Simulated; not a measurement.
Values are calculated unless marked as measured or tabulated.
The mean radii <r> (bohr) of the occupied orbitals of an atom or ion are listed with their occupations. Code: a radial shooting solver on a logarithmic mesh with Libxc functionals. Model: Dirac Kohn-Sham, relativistic LDA (MacDonald-Vosko exchange, VWN5 correlation), spin-unpolarised, spherical densities, finite nucleus; Fermi nuclear charge, rms radius of each element as measured or else 0.836 A^(1/3) + 0.57 fm.

| orbital | occ. | <r> |
|---|---|---|
| 1s1/2 | 2 | 0.01464 |
| 2s1/2 | 2 | 0.06074 |
| 2p1/2 | 2 | 0.04944 |
| 2p3/2 | 4 | 0.05907 |
| 3s1/2 | 2 | 0.1578 |
| 3p1/2 | 2 | 0.1485 |
| 3p3/2 | 4 | 0.1659 |
| 3d3/2 | 4 | 0.1433 |
| 3d5/2 | 6 | 0.1485 |
| 4s1/2 | 2 | 0.3446 |
| 4p1/2 | 2 | 0.3435 |
| 4p3/2 | 4 | 0.3788 |
| 4d3/2 | 4 | 0.3773 |
| 4d5/2 | 6 | 0.3881 |
| 4f5/2 | 6 | 0.3821 |
| 4f7/2 | 8 | 0.3875 |
| 5s1/2 | 2 | 0.7184 |
| 5p1/2 | 2 | 0.7469 |
| 5p3/2 | 4 | 0.8156 |
| 5d3/2 | 4 | 0.8960 |
| 5d5/2 | 2 | 0.9168 |

Name the element and its charge. Open shells, if any, fill j = l - 1/2 first.

Answer. Z = 88, radium, charge +14: Ra14+ in [Xe] 4f14 5d6. The 1s radius gives Z: for a bare nucleus <r> = (2 gamma + 1)/(2Z) with gamma = sqrt(1 - (Z/c)^2), 0.01439 bohr for Z = 88, and screening makes it slightly larger (0.01464 here). The occupations add up to 74, and the charge is Z minus that.

The run behind this took 0.21 s on one thread (processor not recorded).
